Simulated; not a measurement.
Species: AsH (charge 0, triplet). 
Structure (B3LYP-D3(BJ)/def2-TZVP minimum search):
```xyz
2

As     0.0000     0.0000    -0.0452
H      0.0000     0.0000     1.4904
```
Charge 0, spin multiplicity 3.

Property: vertical electron affinity (to the doublet state of charge -1; a negative value means that the extra electron is unbound and the number depends on the basis; each state is the SCF solution reached for its spin), in eV. Frozen core in correlated methods unless marked; unrestricted references for open shells; no spin-orbit coupling. Frozen are the shells of the preceding noble gas and the d and f shells that filled before the atom's block. Non-relativistic. Anions need diffuse functions: plain sets have none, and the def2-D sets add few, on some elements no p functions. Basis-set limits of correlation are two-point, X^-3; Hartree-Fock from the larger set. The bracket is a focal-point correction in the basis named.

```tsv
level	program	vertical electron affinity (eV)
HF/def2-QZVPPD	unnamed code	-0.15
SVWN5/def2-TZVPD	unnamed code	0.90
RI-MP2/def2-QZVPPD	unnamed code	(withheld)
CCSD/def2-TZVPPD	unnamed code	0.46
CCSD/aug-cc-pVQZ	unnamed code	0.92
CCSD(T)/aug-cc-pVDZ	unnamed code	(withheld)
CCSD(T)/aug-cc-pVQZ	unnamed code	(withheld)
RI-MP2/CBS(aug-cc-pVTZ,aug-cc-pVQZ)+[CCSD(T)-MP2]/aug-cc-pVQZ	unnamed code	1.05
CCSD(T)/CBS(def2-TZVPPD,def2-QZVPPD)	unnamed code	0.93
CCSD(T)/CBS(aug-cc-pVTZ,aug-cc-pVQZ)	unnamed code	1.05
```

Q: Some entries are withheld; supply them.

A: 
- RI-MP2/def2-QZVPPD, vertical electron affinity (eV): 0.79
- CCSD(T)/aug-cc-pVDZ, vertical electron affinity (eV): 0.73
- CCSD(T)/aug-cc-pVQZ, vertical electron affinity (eV): 1.00
